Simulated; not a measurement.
A set of 12 reactions (group exchange), with CCSD(T)/CBS values in kJ/mol:

```
                                                                          reaction      ΔE
`B[NH][GeH3]` + `[SiH3][CH]1[NH][AlH]1` → `B[SiH2][CH]1[NH][AlH]1` + `[NH2][GeH3]`   175.1
                      `N[CH]([AsH2])[InH2]` + SiH₄ → `NC([SiH3])[AsH2]` + `[InH3]`    -8.0
                                 `CB(O)[SeH]` + `CC(C)=N` → `CC(=N)C[SeH]` + `CBO`   110.3
                       `CB(O)[SiH2][SiH3]` + `C#CN` → `NC#C[SiH3]` + `CB(O)[SiH3]`   -35.6
                       `C[SiH2]/C(F)=C\F` + `CBCBr` → `CBC[SiH2]C` + `F/C=C(\F)Br`     7.2
                              `F[SiH](Cl)I` + `FC(F)F` → `F[SiH](Cl)C(F)(F)F` + HI   124.5
           `O[SiH](O)N[Si](F)(F)F` + `[SnH4]` → `F[Si](F)(F)[SnH3]` + `N[SiH](O)O`    71.9
                       `COB(C)O[SiH3]` + `OC(Cl)Cl` → `CB(Cl)O[SiH3]` + `COC(O)Cl`    13.3
                                       `N[SiH](F)P` + `C=N` → `N=C[SiH](N)F` + PH₃    26.0
                                           `COB(N)S` + `CCCF` → `COB(N)F` + `CCCS`  -114.1
                                           `B/C=C/C` + `CBCC` → `BB(C)CC` + `C=CC`    45.3
                                         `CSBO` + `FCC1CO1` → `CSB(O)CF` + `C1CO1`    -9.5
```

Gas-phase electronic energies from the program, PBE0-D4/def2-TZVP geometries. CCSD(T)/CBS adds triple-zeta CCSD(T) − MP2 to the extrapolated MP2 energy (def2 sets, frozen cores). This one scheme is used for every species. Double bonds are as drawn, so ΔE can hold a change between cis and trans. DFT in def2-TZVPP. B3LYP here is the variant with VWN-RPA as its local correlation; programs differ in this. def2 core potentials past Kr. For As, Br, Ge, I, In, Se, Sn outer-core shells are correlated without core-valence functions, which leaves a few kJ/mol of doubt a bond. Scalar relativity is left out up to krypton. Each species was taken in one conformer, which may not be the lowest. Close contacts that the SMILES don't draw, and that count in the energies: Br···B 2.47 Å in `CBCBr`.

(1) Give the mean, mean absolute and largest difference (level minus CCSD(T)/CBS, kJ/mol) for: r2SCAN-D4, ωB97X-V, ωB97M-V, PBE, B3LYP, HF/def2-TZVPP, MP2/def2-TZVPP, SCS-MP2/def2-TZVPP, CCSD/def2-TZVPP, MP2/def2-QZVPP, SCS-MP2/def2-QZVPP, HF/CBS(def2), MP2/CBS(def2), CCSD/CBS(def2). (Best estimate.)

The largest T1 diagnostic in the set is 0.015, for `B[SiH2][CH]1[NH][AlH]1` (customary mark 0.02).

CCSD(T)/CBS is a level of theory with its own doubt, and the functionals carry their triple-zeta basis error, so these figures describe this set and don't rank the functionals.

Answers

(1) Computed: 
| level | mean | mean absolute | largest |
| --- | --- | --- | --- |
| r2SCAN-D4 | -0.6 | 3.9 | -7.8 |
| ωB97X-V | -2.1 | 3.9 | -14.9 |
| ωB97M-V | -1.5 | 4.5 | -14.0 |
| PBE | -1.4 | 6.0 | -19.4 |
| B3LYP | -1.1 | 3.8 | -8.6 |
| HF/def2-TZVPP | -0.5 | 9.2 | -25.0 |
| MP2/def2-TZVPP | 0.9 | 4.5 | 8.5 |
| SCS-MP2/def2-TZVPP | -0.1 | 4.6 | -11.0 |
| CCSD/def2-TZVPP | -1.1 | 3.5 | 10.8 |
| MP2/def2-QZVPP | 1.2 | 4.1 | 10.5 |
| SCS-MP2/def2-QZVPP | 0.1 | 3.8 | -10.5 |
| HF/CBS(def2) | -0.7 | 9.1 | -24.7 |
| MP2/CBS(def2) | 1.5 | 4.1 | 13.2 |
| CCSD/CBS(def2) | -0.5 | 1.0 | -3.9 |

Wall-clock times of runs on species here (2 to 16 atoms): PBE0-D4/def2-TZVPP single point (48 runs), 0.35 to 17 s each on 2 to 4 threads, plus one NVIDIA H100 GPU for 2 of the runs; wB97X-V/def2-TZVPP single point (48 runs), 0.9 to 22 s each on 2 to 4 threads, plus one NVIDIA H100 GPU for 2 of the runs; wB97M-V/def2-TZVPP single point (48 runs), 1.2 to 26 s each on 2 to 4 threads, plus one NVIDIA H100 GPU for 2 of the runs; CCSD(T)/def2-QZVPP single point (10 runs), 2.6 s to 2.9 min each on 2 to 4 threads, plus one NVIDIA H100 GPU for 3 of the runs; PBE0-D4/def2-TZVP relaxation (48 runs), 2 s to 2.2 min each on 2 to 4 threads, plus one NVIDIA H100 GPU for 3 of the runs; PBE0-D4/def2-TZVP vibrational analysis (36 runs), 3.6 s to 4.8 min each on 2 to 4 threads, plus one NVIDIA H100 GPU for one of the runs. They ran on various AMD EPYC, Arm Neoverse and Intel Xeon processors (where recorded). Some hosts and some GPUs were shared with other jobs. The program was a development build.
